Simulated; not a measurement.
Frontier orbitals of C4H12O3SSi, SMILES `CO[Si](OC)(OC)SC`.

```tsv
atom	x (Å)	y (Å)	z (Å)
C1	0.1088	-1.2519	-2.5689
O2	-0.6031	-0.4890	-1.6188
Si3	-0.0632	-0.1029	-0.1314
O4	1.3048	0.7762	-0.1272
C5	1.3723	2.1560	-0.4238
O6	-1.2082	0.8176	0.5687
C7	-2.5560	0.4248	0.7117
S8	0.3277	-1.9095	0.8911
C9	1.1262	-1.2399	2.3807
H10	1.0801	-0.8003	-2.7943
H11	0.2740	-2.2742	-2.2152
H12	-0.4830	-1.2883	-3.4849
H13	0.6839	2.7290	0.2030
H14	1.1313	2.3462	-1.4745
H15	2.3927	2.4923	-0.2334
H16	-3.0488	0.3552	-0.2623
H17	-3.0666	1.1774	1.3145
H18	-2.6339	-0.5443	1.2157
H19	2.0246	-0.6870	2.1134
H20	0.4425	-0.5953	2.9315
H21	1.3938	-2.0920	3.0043
```

The species carries charge 0 and has multiplicity 1. The geometry is a stationary point of PBE0-D4/def2-TZVP. It is one conformer, not always the lowest. Basis def2-TZVPP, the Gaussian-basis code of the program.

```csv
functional,HOMO (eV),LUMO (eV),gap (eV)
PBE,-5.64,-0.33,5.31
revPBE,-5.58,-0.23,5.35
BLYP,-5.47,-0.22,5.25
PBE0,-6.87,0.63,7.50
r2SCAN0,-7.04,0.85,7.89
BHLYP,-7.95,1.54,9.49
CAM-B3LYP,-8.19,1.65,9.84
ωB97X-V,-9.24,2.72,11.96
ωB97M-V,-9.08,2.41,11.49
HF,-9.67,3.76,13.43
```

**Question.** What is the vertical ionisation energy at frozen-core CCSD(T)/CBS(def2)? (Estimate.)

**Answer.** The calculation gave: 9.18 eV (T1 of the cation 0.015).

From PBE to PBE0 the HOMO moves by −1.23 eV and the LUMO by +0.96 eV, and with ωB97M-V by −3.45 and +2.75 eV, so the gap grows from 5.31 to 11.50 eV with exact exchange. A positive LUMO is unbound and depends on the basis. −ε(HOMO) differs from that ionisation energy by −3.54 eV with PBE and −0.10 eV with ωB97M-V.

Wall times of runs on this molecule (21 atoms): B97M-V/def2-TZVPP single point, 3.8 s; wB97M-V/def2-TZVPP single point, 4.3 s; wB97X-V/def2-TZVPP single point, 4.4 s; PBE0-D4/def2-TZVPP single point, 4.7 s; PBE0-D4/def2-TZVP relaxation, 41 s; CCSD(T)/def2-TZVPP single point, 47 s. They ran on one NVIDIA H100 GPU, with 6 threads (processor not recorded). Some GPUs were shared, and the program was a development build.
